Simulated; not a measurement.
Ds, configuration [Rn] 5f13.5 6d9 7s0.5 7p1 (fractional occupations, a model configuration).

All-electron calculation, Dirac Kohn-Sham, PBE, spin-unpolarised, spherical densities, finite nucleus; open shells fill j = l - 1/2 first; Fermi nuclear charge, rms radius 6.05 fm (estimated from 0.836 A^(1/3) + 0.57 fm). Program: a radial shooting solver on a logarithmic mesh with Libxc functionals.

Energy parts (eV):
total: -1226168.95
kinetic: 1715049.17
electron-nucleus: -3362782.09
Hartree: 439992.96
exchange-correlation: -18428.98

Orbitals (lengths in bohr, moments of r in powers of bohr; <r^-3> diverges for s and p1/2; r(max) is where P^2 peaks; r(90%) holds 90 % of the orbital's charge):
orbital  occ.  eigenvalue (eV)  <r^-3>    r(max)  r(90%)      <r>  small-component weight
1s1/2       2        -182196.7       -  0.005544  0.0193  0.01017                1.96e-01
2s1/2       2        -36684.78       -   0.03588  0.0673  0.04172                4.83e-02
2p1/2       2        -35727.21       -   0.02368  0.0569  0.03253                4.89e-02
2p3/2       4        -25942.95   69080   0.03533  0.0743  0.04556                3.74e-02
3s1/2       2        -9774.175       -    0.1030   0.164   0.1103                1.69e-02
3p1/2       2        -9304.032       -   0.09384   0.156   0.1021                1.70e-02
3p3/2       4        -6949.086   18610    0.1165   0.188   0.1253                1.36e-02
3d3/2       4        -6207.293    3368   0.08817   0.167   0.1069                1.35e-02
3d5/2       6        -5795.465    2277   0.09375   0.175   0.1133                1.28e-02
4s1/2       2        -2759.073       -    0.2282   0.340   0.2368                6.56e-03
4p1/2       2        -2529.736       -    0.2225   0.338   0.2324                6.49e-03
4p3/2       4        -1864.036    5407    0.2640   0.396   0.2750                5.17e-03
4d3/2       4        -1505.473   953.8    0.2501   0.394   0.2666                4.94e-03
4d5/2       6        -1395.812   622.0    0.2609   0.409   0.2781                4.67e-03
4f5/2       6        -924.7285   168.2    0.2139   0.393   0.2577                4.31e-03
4f7/2       8        -892.7219   152.8    0.2184   0.400   0.2630                4.20e-03
5s1/2       2        -699.9842       -    0.4561   0.662   0.4706                2.45e-03
5p1/2       2        -598.5523       -    0.4607   0.679   0.4789                2.35e-03
5p3/2       4        -411.0010    1516    0.5395   0.798   0.5635                1.82e-03
5d3/2       4        -262.7510   239.8    0.5594   0.863   0.5987                1.58e-03
5d5/2       6        -235.8456   153.0    0.5820   0.901   0.6246                1.47e-03
6s1/2       2        -120.8927       -    0.9121    1.37   0.9742                7.04e-04
6p1/2       2         -85.4114       -    0.9612    1.49    1.046                6.11e-04
5f5/2       6         -62.7601   29.58    0.6333    1.12   0.7400                1.04e-03
5f7/2     7.5         -57.3331   26.34    0.6461    1.15   0.7581                9.93e-04
6p3/2       4         -48.2174   278.0     1.158    1.84    1.287                4.07e-04
6d3/2       4          -9.3015   24.81     1.421    2.71    1.775                2.13e-04
7s1/2     0.5          -9.1794       -     2.188    3.80    2.584                9.55e-05
6d5/2       5          -6.6823   14.18     1.515    3.00    1.940                1.79e-04
7p1/2       1          -3.0866       -     2.693    5.36    3.465                5.00e-05
7p3/2       0          -1.1159   10.98     3.842    8.11    5.141                2.01e-05

The highest occupied level is 7p1/2 at -3.087 eV. The electron density at the nucleus is 2.917e+07 e/bohr^3. The density falls to 0.001 e/bohr^3 at r = 4.61 bohr. Summed over all electrons, <r^2> = 85.33 bohr^2, which gives a Langevin (diamagnetic) susceptibility term of -67.6 x 10^-6 cm^3/mol.

The run behind this took 0.25 s of wall time on one thread (processor not recorded).
